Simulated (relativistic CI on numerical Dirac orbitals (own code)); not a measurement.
Line list: Forbidden lines, Fr XXVI

Computed by Dirac-Coulomb-Breit CI, KLI orbitals optimised for each configuration, a model potential for QED, unscaled Slater integrals (own radial code, finite nucleus).

Configuration list (outside the closed core [Kr] 4d10): 4f14 5s2, 4f14 5s 5p, 4f14 5s 5d, 4f13 5s2 5p, 4f14 5s 5f, 4f14 5p 5d, 4f14 5s 5g, 4f13 5s2 5d, 4f14 5p2, 4f13 5p3, 4f13 5p2 5d, 4f14 5d2, 4f13 5p 5d2, 4f13 5d3, 4f14 5f2, 4f13 5p 5f2, 4f13 5d 5f2. Double excitations out of closed p, d and f shells are left out; levels of such configurations are missing from the list, as are those of other unlisted configurations, and high levels can miss mixing partners.

```tsv
λ vac (nm)	Lower	Upper	Type	A (s⁻¹)	log gf
5.7148	4f13 5s2 5p 3G_4 [8]	4f13 5p3 3H_6 [77]	E2	2.32e+05	-5.83
5.7202	4f13 5s2 5p 3G_4 [8]	4f13 5p3 3G_5 [75]	E2	2.10e+05	-5.95
5.8045	4f13 5s2 5p 3D_3 [7]	4f13 5p3 5F_5 [71]	E2	2.01e+05	-5.95
6.2377	4f14 5p2 3P_0 [6]	4f13 5p3 3F_2 [66]	E2	3.16e+06	-5.04
6.4333	4f14 5p2 1D_2 [12]	4f13 5p3 3F_4 [76]	E2	6.34e+06	-4.45
6.4900	4f14 5p2 3P_1 [11]	4f13 5p3 3F_3 [74]	E2	7.58e+06	-4.47
6.4921	4f14 5p2 3P_1 [11]	4f13 5p3 3F_2 [73]	E2	5.04e+06	-4.80
6.5400	4f14 5p2 3P_0 [6]	4f13 5p3 3D_2 [57]	E2	8.13e+06	-4.58
6.5447	4f14 5p2 1D_2 [12]	4f13 5p3 3F_4 [72]	E2	1.22e+06	-5.15
7.3333	4f13 5s2 5p 3G_5 [13]	4f13 5p3 3H_6 [77]	E2	2.78e+05	-5.54
7.3704	4f13 5s2 5p 3D_3 [7]	4f13 5p3 3G_5 [56]	E2	2.30e+05	-5.69
7.9940	4f14 5p2 3P_1 [11]	4f13 5p3 3F_3 [68]	E2	7.42e+05	-5.30
8.0378	4f14 5p2 1D_2 [12]	4f13 5p3 3F_3 [68]	E2	9.11e+05	-5.21
8.0395	4f14 5p2 3P_1 [11]	4f13 5p3 3F_2 [66]	E2	1.23e+06	-5.22
8.1322	4f14 5p2 1D_2 [12]	4f13 5p3 3G_4 [65]	E2	1.56e+06	-4.86
8.5084	4f14 5s2 1S_0 [1]	4f13 5s2 5p 3F_2 [10]	E2	1.33e+06	-5.14
24.471	4f13 5s2 5p 3G_4 [8]	4f13 5s2 5p 3F_4 [16]	M1	3.19e+05	-4.59
25.314	4f13 5s2 5p 3G_3 [9]	4f13 5s2 5p 3G_4 [18]	M1	5.34e+05	-4.34
25.894	4f13 5s2 5p 3G_4 [8]	4f13 5s2 5p 3G_5 [13]	M1	5.17e+05	-4.24
27.877	4f14 5s 5p 3P°_1 [3]	4f14 5s 5p 3P°_2 [4]	M1	4.64e+05	-4.57
```

Terms are leading LS components. Brackets give the number of a level in order of energy, since labels repeat. The list gives strong lines, with weight on those to low levels, among the lowest 200 of 3180 levels, so that lines to higher ones, which can be the strongest, are missing. Levels whose partners in the same complex of configurations lie outside the list can be far off, and so can their lines. Rates are taken at the computed energies, electric ones in the length gauge.

At this charge energies of transitions that change n are usually good to better than 1 %, and those within a shell (Δn = 0) to a few per cent.

LS names give the leading component of a level, which can be under half, so a name can repeat, a term be missing and a line seem to break the LS rules.

The run behind this took 2.3 s of wall time on one thread of Intel Xeon 6975P-C (Granite Rapids). The host was shared with other jobs.
